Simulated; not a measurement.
`Cl[SiH2][CH2][GaH2]` + NH₃ → `NC[SiH2]Cl` + `[GaH3]`  (substitution at a C–Ga bond)

Gas-phase electronic energies from the program, PBE0-D4/def2-TZVP geometries. CBS: MP2 limit from def2 TZ/QZ plus the TZ coupled-cluster correction, frozen cores. This one scheme is used for every species. DFT in def2-TZVPP. B3LYP here is the variant with VWN-RPA as its local correlation; programs differ in this. For Ga outer-core shells are correlated without core-valence functions, which leaves a few kJ/mol of doubt a bond. Scalar relativity is left out up to krypton. Each species was taken in one conformer, which may not be the lowest. Close contacts that the SMILES don't draw, and that count in the energies: Ga···Cl 2.78 Å in `Cl[SiH2][CH2][GaH2]`.

| level | ΔE (kJ/mol) | difference from CCSD(T)/CBS |
| --- | --- | --- |
| PBE-D4 | 109.1 | -8.9 |
| r2SCAN-D4 | 113.3 | -4.7 |
| PBE0-D4 | 109.1 | -8.9 |
| B3LYP-D4 | 103.3 | -14.7 |
| ωB97X-V | 101.7 | -16.3 |
| ωB97M-V | 108.0 | -10.0 |
| B2PLYP | 105.1 | -12.9 |
| PBE | 104.9 | -13.1 |
| r2SCAN | 112.6 | -5.4 |
| PBE0 | 105.4 | -12.6 |
| B3LYP | 96.1 | -21.9 |
| HF/def2-TZVPP | 83.7 | -34.3 |
| MP2/def2-TZVPP | 122.0 | 4.0 |
| SCS-MP2/def2-TZVPP | 111.8 | -6.2 |
| CCSD/def2-TZVPP | 109.3 | -8.7 |
| CCSD(T)/def2-TZVPP | 113.7 | -4.3 |
| HF/def2-QZVPP | 82.5 | -35.5 |
| MP2/def2-QZVPP | 124.0 | 6.0 |
| SCS-MP2/def2-QZVPP | 113.2 | -4.8 |
| HF/CBS(def2) | 82.3 | -35.7 |
| MP2/CBS(def2) | 126.2 | 8.2 |
| CCSD/CBS(def2) | 113.5 | -4.5 |
| CCSD(T)/CBS | 118.0 | 0 |

Largest T1 diagnostic among the species: 0.013.

In def2-TZVPP, CCSD(T) changes the Hartree–Fock value by +30.1 kJ/mol (the triples alone add +4.4 kJ/mol) and MP2 changes it by +38.3 kJ/mol. The D4 term adds +7.2 kJ/mol with B3LYP and +3.7 kJ/mol with PBE0; it sums over pairs of atoms, weighted by their polarisabilities, and B3LYP, whose exchange is more repulsive, gets the larger term.

CCSD(T)/CBS has its own doubt, a few kJ/mol and more with outer-core shells, so smaller differences from it don't rank the levels.

Wall times of runs on species here (4 to 10 atoms): PBE-D4/def2-TZVPP single point (4 runs), 0.8 to 2.7 s each on 2 to 4 threads; B97M-V/def2-TZVPP single point (3 runs), 1.2 to 7 s each on 2 threads; B3LYP-D4/def2-TZVPP single point (4 runs), 0.83 to 6 s each on 2 to 4 threads; PBE0-D4/def2-TZVP relaxation (4 runs), 2.3 to 28 s each on 2 to 4 threads; CCSD(T)/def2-QZVPP single point (2 runs), 10 to 29 s each on 2 threads; CCSD(T)/def2-TZVPP single point (4 runs), 1.6 s to 2.4 min each on 2 to 4 threads. They ran on various AMD EPYC, Arm Neoverse and Intel Xeon processors (where recorded). Some hosts were shared with other jobs. The program was a development build.
